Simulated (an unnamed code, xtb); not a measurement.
One start relaxed at several levels (xtb for GFN2-xTB, else the unnamed code in def2-TZVP; the unnamed code runs restricted): AlBF6, start arrangement: two monomers face to face.

```xyz
8

Al    -0.4713    -0.9990    -1.0515
B      0.4713     0.9990     1.0515
F     -0.5652     0.3105    -2.2535
F     -1.8881    -1.3881    -0.0468
F      1.0395    -1.9193    -0.8542
F     -0.7255     1.7280     0.8952
F      0.5457    -0.0383     2.0036
F      1.5936     1.3072     0.2556
```
Charge 0, spin multiplicity 1.

The start has about C3v symmetry, which a relaxation tends to keep; saddle points are then followed down their imaginary modes, and whether a run stops on one can hang on numerical noise. Bonds are judged by distance (1.2 times the sum of covalent radii, 1.32 for bridging hydrogen, 1.5 where pieces are held stiffly; atoms across a flat four-ring of two O, N, S or halogen bridges, and doubly bridged s-block atoms, are not joined).

```
level                                  first stationary point  lowering from it (kcal/mol)                                                                                                          final structure  point group  Al–F bonds (Å)   B–F bonds (Å)  lowest mode (cm⁻¹)  rough cost (core-s, shared machine)
-----------  ------------------------------------------------  ---------------------------  -----------------------------------------------------------------------------------------------------------------------  -----------  --------------  --------------  ------------------  -----------------------------------
GFN2-xTB                     saddle of order 2, 75i, 75i cm⁻¹                          8.5  three-dimensional, 7 bonds (1 Al with 4 neighbours, 1 B with 3 neighbours, 5 F with 1 neighbour, 1 F with 2 neighbours)           Cs  1.637 to 1.942  1.288 to 1.326                   5                                    -
PBE0-D3(BJ)  no bound minimum reached, the pieces drift apart                          0.0                                                                                                               same bonds           Cs           1.629           1.311                   -                                  700
```

PBE0-D3(BJ): Another start of this set ends 19.1 kcal/mol lower at this level (three-dimensional, 8 bonds (1 Al with 4 neighbours, 1 B with 4 neighbours, 4 F with 1 neighbour, 2 F with 2 neighbours); C2v).
PBE0-D3(BJ): Distances between the pieces and their soft modes are only loosely converged.
